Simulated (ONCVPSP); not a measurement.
**Pseudopotential generation for Th: ONCV, LDA (Perdew-Zunger), fully relativistic.**

* Element: Th
* Generator: ONCVPSP 4.0.1
* Type: optimised norm-conserving Vanderbilt (ONCV)
* Functional: LDA (Perdew-Zunger)
* Relativity: fully relativistic
* Frozen core: [Xe] 4f14 5d10
* Valence charge: 12
* Reference configuration: 6s2 6p6 6d2 7s2
* Partial waves: 6s+7s: rc 2.75 bohr, ncon 4, nbas 9, qcut 3.5 1/bohr, 3 projectors, debl 2.8 Ha; 6p: rc 2.00 bohr, ncon 4, nbas 8, qcut 3.6 1/bohr, 3 projectors, debl 0.5 Ha; 6d: rc 4.00 bohr, ncon 3, nbas 8, qcut 4.5 1/bohr, 2 projectors, debl 3.1 Ha; f scattering state at 0.19 Ha: rc 3.20 bohr, ncon 4, nbas 8, qcut 3.5 1/bohr, 1 projector
* Local potential: polynomial inside 1.60 bohr (lpopt 3, dvloc0 0 Ha)
* Core correction: Teter function, fcfact 3, rcfact 1.5

Open shells are filled in proportion to 2j + 1.

In the p channel the program set the typed energies aside and used -0.788, 0.250, 0.750 Ha (j = l + 1/2; the other j can differ). In the f channel the program set the typed energies aside and used -0.131 Ha (j = l + 1/2; the other j can differ).

All-electron outer shells of the reference configuration (LDA (Perdew-Zunger), scalar-relativistic, ld1.x):

```json
{"shell": "6s", "level (eV)": "-46.16", "outermost node (bohr)": "0.81", "outermost maximum (bohr)": "1.40"}
{"shell": "6p", "level (eV)": "-23.48", "outermost node (bohr)": "0.92", "outermost maximum (bohr)": "1.67"}
{"shell": "7s", "level (eV)": "-4.57", "outermost node (bohr)": "1.82", "outermost maximum (bohr)": "3.49"}
{"shell": "6d", "level (eV)": "-3.21", "outermost node (bohr)": "1.13", "outermost maximum (bohr)": "2.43"}
```

What the tests gave:

```json
{
  "Cutoffs needed": "41 Ha and 52 Ha (the cutoffs (Ha) at which the residual kinetic energy of the hardest occupied pseudo-wave falls to 1 and 0.1 mHa per electron)",
  "Ghost test": "ghosts flagged at negative energy: p3/2 at -970.2 eV; GHOST(+) flagged for s at 91.8 eV, p3/2 at 141.4 eV; a true bound ghost makes a file unfit for plane-wave use",
  "Largest excitation error": "+648 meV (all-electron minus pseudo) for 5f1 6s2 6p6 6d1 7s2, out of 4 test configurations",
  "rms error of d²Exc/dni dnj": "7.69 mHa without and 2.89 mHa with the model core"
}
```

Generation and tests took about 7.7 s on one core of a shared server CPU.
